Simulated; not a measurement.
Species: C3H13NSi2, charge 0, multiplicity 1. SMILES: C[SiH2]N[SiH](C)C
Geometry from a B3LYP-D3(BJ)/def2-TZVP optimisation:
```xyz
19

C      2.3203     1.4413     0.1864
Si     1.7905    -0.1980    -0.5454
N      0.3762    -0.8581     0.2036
Si    -1.2961    -0.4894    -0.0763
C     -2.2584    -0.7216     1.5125
C     -1.4240     1.2670    -0.7102
H      1.5400     2.1945     0.0605
H      2.5262     1.3439     1.2543
H      3.2253     1.8097    -0.3033
H      2.8841    -1.1885    -0.3796
H      1.5408     0.0033    -1.9959
H      0.5507    -1.6439     0.8145
H     -1.8867    -1.3939    -1.1024
H     -3.3228    -0.5334     1.3532
H     -2.1594    -1.7423     1.8900
H     -1.9036    -0.0395     2.2882
H     -1.0845     1.9839     0.0403
H     -2.4613     1.5034    -0.9579
H     -0.8301     1.4134    -1.6148
```

Property: atomisation energy (electronic, to ground-state atoms); the coupled-cluster value holds the core correlation from cc-pwCVTZ, in kJ/mol. Cores are frozen in the correlated levels unless marked. Open shells are spin-unrestricted. Spin-orbit coupling is left out. Non-relativistic. CBS(X,Y): correlation extrapolated as X^-3; Hartree-Fock from the larger set. [CCSD(T)-MP2]/basis is that difference in the basis named.

Level to compare with: RI-MP2/CBS(aug-cc-pV(T+d)Z,aug-cc-pV(Q+d)Z)+[CCSD(T)-MP2]/aug-cc-pV(T+d)Z plus the core term, 6965.7 kJ/mol. It is a level with limits of its own, and the differences hold the functionals' basis error too.

Task: Rank these functionals by how close they come to RI-MP2/CBS(aug-cc-pV(T+d)Z,aug-cc-pV(Q+d)Z)+[CCSD(T)-MP2]/aug-cc-pV(T+d)Z, closest first: r2SCANh/def2-TZVPD; PBE0/def2-TZVPD; revPBE/def2-TZVPD; wB97X/def2-TZVPD.

Result: wB97X/def2-TZVPD (range-separated hybrid, 6931.2 kJ/mol, difference -34.5), r2SCANh/def2-TZVPD (hybrid meta-GGA, 6890.7 kJ/mol, difference -75.0), PBE0/def2-TZVPD (global hybrid, 6877.7 kJ/mol, difference -88.0), revPBE/def2-TZVPD (GGA, 6715.2 kJ/mol, difference -250.5)
